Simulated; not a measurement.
The zirconium ion Zr3+, 37 electrons, occupied as [Kr] 4d(up 1, down 0) (the NIST ground configuration).

Calculated with a radial shooting solver on a logarithmic mesh with Libxc functionals: scalar-relativistic Kohn-Sham, PBE, spin-polarised, spherical densities, finite nucleus; Fermi nuclear charge, rms radius 4.2694 fm.

Energy parts (eV):
| part | energy |
|---|---|
| total | -97877.399 |
| kinetic | 100639.401 |
| electron-nucleus | -234656.213 |
| Hartree | 39219.338 |
| exchange-correlation | -3079.925 |

Orbitals (lengths in bohr, moments of r in powers of bohr; r(max) is where P^2 peaks; r(90%) holds 90 % of the orbital's charge):
| orbital | occ. | eigenvalue (eV) | r(max) | r(90%) | <r^4> |
|---|---|---|---|---|---|
| 1s down | 1 | -17852.49 | 0.02414 | 0.0664 | 8.872e-06 |
| 1s up | 1 | -17852.48 | 0.02414 | 0.0664 | 8.872e-06 |
| 2s up | 1 | -2497.734 | 0.1370 | 0.251 | 0.001674 |
| 2s down | 1 | -2497.633 | 0.1370 | 0.251 | 0.001674 |
| 2p up | 3 | -2230.381 | 0.1095 | 0.231 | 0.001202 |
| 2p down | 3 | -2230.308 | 0.1095 | 0.231 | 0.001202 |
| 3s up | 1 | -432.5251 | 0.4082 | 0.678 | 0.09042 |
| 3s down | 1 | -432.4718 | 0.4082 | 0.678 | 0.09040 |
| 3p up | 3 | -345.4214 | 0.4022 | 0.700 | 0.1018 |
| 3p down | 3 | -345.3621 | 0.4023 | 0.700 | 0.1018 |
| 3d up | 5 | -202.4989 | 0.3474 | 0.727 | 0.1214 |
| 3d down | 5 | -202.4051 | 0.3474 | 0.727 | 0.1212 |
| 4s up | 1 | -81.8611 | 1.077 | 1.75 | 4.046 |
| 4s down | 1 | -81.1828 | 1.074 | 1.75 | 4.004 |
| 4p up | 3 | -59.5336 | 1.175 | 1.98 | 6.606 |
| 4p down | 3 | -58.7516 | 1.171 | 1.98 | 6.546 |
| 4d up | 1 | -28.6117 | 1.499 | 2.82 | 26.59 |
| 4d down | 0 | -27.7071 | 1.492 | 2.82 | 26.51 |

The highest occupied level is 4d up at -28.612 eV. The electron density at the nucleus is 7.609e+04 e/bohr^3 (large components only). The spin density at the nucleus is -0.9840 e/bohr^3 (1s -0.0003, 2s -0.1772, 3s 0.1171, 4s -0.9236). The density falls to 0.001 e/bohr^3 at r = 3.24 bohr. Summed over all electrons, <r^2> = 24.17 bohr^2, which gives a Langevin (diamagnetic) susceptibility term of -19.1 x 10^-6 cm^3/mol. Spin moment in Bohr magnetons: 1.

The run behind this took 0.39 s of wall time on one thread (processor not recorded).
